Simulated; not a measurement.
`CO[Si@H](F)C#C[Si@@H](F)OC` and `C#C[SiH](F)OC` differ in one atom or group.

PBE0-D4/def2-TZVP geometries, multiplicity 1. Each molecule was computed in one conformer, which needn't be the lowest.

```json
{"property": "LUMO energy (ωB97M-V/def2-TZVPP) / eV", "`CO[Si@H](F)C#C[Si@@H](F)OC`": "0.83"}
{"property": "HOMO–LUMO gap (PBE0/def2-TZVPP) / eV", "`CO[Si@H](F)C#C[Si@@H](F)OC`": "7.50"}
{"property": "HOMO–LUMO gap (B3LYP/def2-TZVPP) / eV", "`CO[Si@H](F)C#C[Si@@H](F)OC`": "7.06"}
{"property": "HOMO energy (PBE/def2-TZVPP) / eV", "`CO[Si@H](F)C#C[Si@@H](F)OC`": "-7.25"}
{"property": "size of the dipole moment (ωB97M-V/def2-TZVPP) / D", "`CO[Si@H](F)C#C[Si@@H](F)OC`": "0.55"}
{"property": "size of the dipole moment (B3LYP/def2-TZVPP) / D", "`CO[Si@H](F)C#C[Si@@H](F)OC`": "0.49"}
```

**Question.** Give the same properties after the change, and the shifts. (Estimate.)

**Answer.** Computed: 
| property | `C#C[SiH](F)OC` | shift |
| --- | --- | --- |
| LUMO energy (ωB97M-V/def2-TZVPP) / eV | 1.61 | 0.78 |
| HOMO–LUMO gap (PBE0/def2-TZVPP) / eV | 8.16 | 0.66 |
| HOMO–LUMO gap (B3LYP/def2-TZVPP) / eV | 7.70 | 0.64 |
| HOMO energy (PBE/def2-TZVPP) / eV | -7.16 | 0.09 |
| size of the dipole moment (ωB97M-V/def2-TZVPP) / D | 2.14 | 1.59 |
| size of the dipole moment (B3LYP/def2-TZVPP) / D | 2.12 | 1.63 |

With PBE0 the HOMO rises by 0.11 eV and the LUMO rises by 0.77 eV, so the gap widens by about 0.66 eV. PBE moves the HOMO by 0.09 eV and ωB97M-V by 0.09 eV. Dipoles are sizes alone; their direction can turn.

B3LYP here is the variant with VWN-RPA as its local correlation; programs differ in this.

Positive LUMOs are unbound, so they and the gaps depend on the basis.

Wall-clock times of runs on species here (11 to 18 atoms): PBE0-D4/def2-TZVPP single point (2 runs), 3.5 to 23 s each on 4 threads, plus one NVIDIA H100 GPU for one of the runs; PBE0-D4/def2-TZVP vibrational analysis, 3.2 min on 4 threads. The processor was Arm Neoverse V1 (where recorded). Some hosts and some GPUs were shared, and the program was a development build.
